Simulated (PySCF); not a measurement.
H$_{2}$Cl$_{2}$GaN, singlet, at a GFN2-xTB geometry (such geometries of metal compounds can be far from the true shape).

PySCF was given this input:
```python
from pyscf import gto, scf, dft, solvent

mol = gto.M(
    atom='''
Ga    0.18388388   -0.07783432    0.10298981
Cl   -1.46050093   -1.33441155   -0.09779751
Cl    0.22390943    1.83572057   -0.70941950
N     1.58807464   -0.62117238    1.15393308
H     2.48671077   -0.15761541    1.08675103
H     1.71842206   -1.60356753    1.36572240
''',
    basis='6-31g',
    verbose=4,
)

mf = dft.RKS(mol)
mf.xc = 'm062x'
mf = mf.PCM()
mf.with_solvent.method = 'IEF-PCM'
mf.with_solvent.eps = 2.3741
mf.with_solvent.vdw_scale = 1.4
mf.kernel()
```

Problem. What does this run give for the dipole moment, HOMO-LUMO gap, nuclear repulsion energy, Mulliken (on the basis functions themselves) charges in atom order?

Solution. 
```
Quantity                                                                                                                 Value
------------------------------------------------------------------  ----------------------------------------------------------
dipole moment                                                                                                           3.38 D
HOMO-LUMO gap                                                                                                          8.65 eV
nuclear repulsion energy                                                                                           440.1819 Eh
Mulliken (on the basis functions themselves) charges in atom order  Ga1 0.79, Cl2 -0.27, Cl3 -0.27, N4 -0.97, H5 0.35, H6 0.35
```
